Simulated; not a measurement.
Exchange energies: the exact (Fock) value of the Kohn-Sham orbitals and density-functional approximations, in hartree. Species: Li+ [He]; H 1s1; B+ [He] 2s2. Method: non-relativistic Kohn-Sham, exchange-only B88, spin-polarised, spherical densities, point nucleus; computed with a radial shooting solver on a logarithmic mesh with Libxc functionals. Every spin shell is full or empty, so the densities are truly spherical. Functionals are evaluated on that one density, not self-consistently.

functional,Li+,H,B+
exact,-1.64007,-0.307263,-3.48215
LDA,-1.4123,-0.26421,-3.0309
PBE,-1.6180,-0.30230,-3.4489
PBEsol,-1.5455,-0.28892,-3.2973
RPBE,-1.6462,-0.30755,-3.5046
PW91,-1.6230,-0.30324,-3.4606
PW86,-1.6485,-0.30784,-3.5082
OPTX,-1.6389,-0.30651,-3.4827
WC,-1.5843,-0.29609,-3.3762
AM05,-1.4653,-0.27412,-3.1270
B86b,-1.6338,-0.30524,-3.4790
G96,-1.6428,-0.30709,-3.4764
TPSS,-1.6460,-0.30801,-3.4994
revTPSS,-1.6453,-0.30790,-3.4925
SCAN,-1.6464,-0.30801,-3.4731
MS2,-1.6485,-0.30827,-3.5027

Time and hardware: 3 timed runs behind this took 0.06 to 0.08 s of wall time each, on one thread (processor not recorded).
